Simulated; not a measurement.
Gas-phase electronic energies from the program, PBE0-D4/def2-TZVP geometries. CBS: MP2 limit from def2 TZ/QZ plus the TZ coupled-cluster correction, frozen cores. DFT in def2-TZVPP. Each species was taken in one conformer, which may not be the lowest.

Reaction (ligand exchange at a B–C bond): `ClBC1C[SiH2]1` + `OC(F)(F)F` → `FC(F)(F)OBCl` + `C1C[SiH2]1`

`ClBC1C[SiH2]1`:

Cartesian coordinates in Å:
```
Cl 0.445 -0.511 -2.499
B 0.630 -1.199 -0.875
C 0.598 -0.323 0.346
C 0.397 1.191 0.336
Si -1.200 0.293 0.484
H 0.751 -2.384 -0.808
H 0.916 -0.765 1.287
H 0.613 1.682 -0.608
H 0.776 1.721 1.202
H -2.096 0.156 -0.676
H -1.830 0.138 1.810
```

`OC(F)(F)F`:

Cartesian coordinates in Å:
```
O -0.799 -0.445 -0.595
C 0.131 -0.015 0.270
F 1.375 -0.182 -0.198
F 0.008 -0.698 1.392
F 0.001 1.290 0.548
H -0.716 0.049 -1.418
```

`FC(F)(F)OBCl`:

Z-matrix (Å, degrees):
```
C
F 1 1.319
F 1 1.331 2 108.6
F 1 1.331 2 108.6 3 -117.2
O 1 1.356 2 108.5 3 121.4
B 5 1.365 1 121.4 2 179.9
Cl 6 1.734 5 116.9 1 180.0
H 6 1.187 5 122.1 1 -0.0
```

`C1C[SiH2]1`:

```xyz
9

C    -0.259    0.004    0.927
C     0.863    0.424   -0.045
Si   -0.579   -0.409   -0.845
H    -0.818    0.808    1.393
H    -0.019   -0.795    1.621
H     1.003    1.490   -0.186
H     1.802   -0.112    0.044
H    -0.446   -1.810   -1.297
H    -1.547    0.401   -1.614
```

```
             level  ΔE (kJ/mol)
         r2SCAN-D4        -56.0
           PBE0-D4        -50.6
           ωB97X-V        -61.9
               PBE        -53.3
     HF/def2-QZVPP        -81.9
SCS-MP2/def2-QZVPP        -57.4
     MP2/CBS(def2)        -47.6
    CCSD/CBS(def2)        -59.2
```

Question: What does CCSD(T)/CBS give? (Best estimate.)

Answer: The calculation gave: -55.4 kJ/mol. The listed levels differ from it by -0.6, 4.8, -6.5, 2.1, -26.5, -2.0, 7.8, -3.8 kJ/mol.

Largest T1 diagnostic among the species: 0.012.

In def2-TZVPP, CCSD(T) changes the Hartree–Fock value by +22.0 kJ/mol (the triples alone add +3.9 kJ/mol) and MP2 changes it by +29.8 kJ/mol. The D4 term adds +7.3 kJ/mol with B3LYP and +3.8 kJ/mol with PBE0; it sums over pairs of atoms, weighted by their polarisabilities, and B3LYP, whose exchange is more repulsive, gets the larger term.

B3LYP here is the variant with VWN-RPA as its local correlation; programs differ in this.

CCSD(T)/CBS has its own doubt, a few kJ/mol and more with outer-core shells, so smaller differences from it don't rank the levels.

Wall-clock times of runs on species here (6 to 11 atoms): PBE0-D4/def2-TZVPP single point (4 runs), 1.6 to 3.9 s each on 2 to 4 threads; r2SCAN-D4/def2-TZVPP single point (4 runs), 2.7 to 6 s each on 2 to 4 threads; wB97X-V/def2-TZVPP single point (4 runs), 4.1 to 9.5 s each on 2 to 4 threads; PBE0-D4/def2-TZVP relaxation (4 runs), 15 to 40 s each on 2 to 4 threads, plus one NVIDIA H100 GPU for one of the runs; CCSD(T)/def2-TZVPP single point (4 runs), 13 s to 2.3 min each on 2 to 4 threads, plus one NVIDIA H100 GPU for one of the runs; PBE0-D4/def2-TZVP vibrational analysis (2 runs), 60 s to 1.8 min each on 2 threads. They ran on various AMD EPYC, Arm Neoverse and Intel Xeon processors (where recorded). Some hosts and some GPUs were shared, so the times are rough. The program was a development build.
